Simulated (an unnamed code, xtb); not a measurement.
Ranking isomers of C3H9NSi

10 gas-phase structures of C3H9NSi, from a drawn sample of its isomers (lower ones may exist). Each was relaxed with GFN2-xTB; where two conformers were screened, the lower at r2SCAN-D4/def2-SVP is listed:

A. `C/C=N\[SiH2]C`, a singlet
B. `CC(C)=N[SiH3]`, a singlet
C. `CN1CC[SiH2]1`, a singlet
D. `C[Si@@H]1CCN1`, a singlet
E. `N[SiH]1CCC1`, a singlet
F. `N[SiH2]C1CC1`, a singlet
G. `C/C=N/[SiH2]C`, a singlet
H. `C=CC[SiH2]N`, a singlet
I. `CC/C=N\[SiH3]`, a singlet
J. `C=N[SiH2]CC`, a singlet

Problem. Which do you expect lowest at r2SCAN-D4/def2-SVP, and how would the others follow?

Solution. Calculated order at r2SCAN-D4/def2-SVP: E (0.0), D (9.9), G (24.8), A (25.9), H (32.2), F (40.4), B (46.4), J (63.6), C (69.2), I (71.3) kJ/mol. Less than 1 kcal/mol parts G and A; C and I, so the order within those pairs means little.

Energies above the lowest of each column, in kJ/mol; the last columns are at B3LYP-D3(BJ)/def2-SVP geometries and were run for some of them only (a dash: not run or not comparable):

| structure | GFN2-xTB | HF/STO-3G | r2SCAN-D4/def2-SVP | B3LYP-D3(BJ)/def2-SVP | CCSD(T)/def2-SVP + ΔMP2/def2-TZVPP |
| --- | --- | --- | --- | --- | --- |
| E | 74.7 | 3.9 | 0.0 | 0.0 | 0.0 |
| D | 63.4 | 0.0 | 9.9 | 11.1 | 21.6 |
| G | 57.0 | 66.8 | 24.8 | 6.3 | 28.1 |
| A | 47.7 | 76.4 | 25.9 | 13.9 | 37.7 |
| H | 89.5 | 127.1 | 32.2 | 17.1 | 24.0 |
| F | 74.2 | 94.8 | 40.4 | 47.2 | – |
| B | 0.0 | 100.7 | 46.4 | – | – |
| J | 92.2 | 100.0 | 63.6 | – | – |
| C | 29.0 | 47.7 | 69.2 | – | – |
| I | 26.3 | 120.0 | 71.3 | – | – |

CCSD(T)/def2-SVP + ΔMP2/def2-TZVPP puts E lowest of those it was run on; GFN2-xTB picks B, HF/STO-3G picks D. CCSD(T)/def2-SVP + ΔMP2/def2-TZVPP orders those it was run on as E (0.0), D (21.6), H (24.0), G (28.1), A (37.7) kJ/mol. Less than 1 kcal/mol parts D and H; H and G, so the order within those pairs means little. Flexible structures stand in one conformer each, not always the lowest. Frequencies (GFN2-xTB) were run for A, D, E, G, H alone. The ΔMP2 step shifts differences by up to 21.5 kJ/mol, which makes them less sure. ΔMP2 is the change of the MP2 energy from the smaller to the larger basis.

Over these structures GFN2-xTB departs from r2SCAN-D4/def2-SVP by 36.5 kJ/mol on average once a common shift is removed. The r2SCAN-D4/def2-SVP energy: about 2.5 s on a shared host (unnamed code).

Hardware used for the timed runs behind this: 2 threads of Intel Xeon at 2.7 GHz. The machines were shared, and the unnamed code was a development build.
